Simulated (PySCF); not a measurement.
Compound: C₃H₆Se.
Numbering: `[CH2:1]=[CH:2][Se:3][CH3:4]` (hydrogens: H5, H6 on C1; H7 on C2; H8, H9, H10 on C4)

Torsions of this conformer, `[CH2:1]=[CH:2][Se:3][CH3:4]`: C1–C2–Se3–C4 -1°.

The closed-shell ground state was solved at several levels (PySCF, density fitting, gas phase). The structure is a single PBE0-D3(BJ)/def2-SVP conformer in the gas phase; no vibrational or solvent corrections. Relativistic effects, spin–orbit coupling among them, are left out although an element past zinc is present.

```
                       level  basis functions  HOMO (eV)  LUMO (eV)  gap (eV)  dipole (D)
                 HF/pcSseg-2              255      -8.32       2.56     10.88        1.28
B3LYP/pcJ-1 (pcSseg-1 on Se)              182      -5.80       0.04      5.84        0.98
             B3LYP/def2-SVPD              149      -5.87      -0.21      5.66        1.05
```

(1) What might PBE0/pcSseg-1 (122 basis functions) give for the same quantities?

(2) Over all these levels, which gives the widest orbital gap and which the narrowest?

(3) How far do the dipole and the HOMO energy spread over the levels?

Answers

(1) HOMO -6.05 eV, LUMO 0.22 eV, gap 6.27 eV, dipole 1.08 D.

(2) HF/pcSseg-2 (Hartree–Fock, all exact exchange) has the widest, 10.88 eV, and B3LYP/def2-SVPD (global hybrid, 20 % exact exchange) the narrowest, 5.66 eV. Functional and basis both differ between the two, so the spread mixes both effects.

(3) The dipole runs from 0.98 to 1.28 D (mean 1.10 D) and the HOMO from -8.32 to -5.80 eV.

Cost: 4 timed runs behind this (inputs of 10 atoms) took 8.6 to 25 s of wall time each, on one thread of Arm Neoverse V2. Of these: PBE0/pcSseg-1 NMR shielding, 8.6 s; HF/pcSseg-2 NMR shielding, 16 s; TDDFT B3LYP/def2-SVPD, 25 s. Each time covers all that its run computed. The hosts were shared with other jobs.
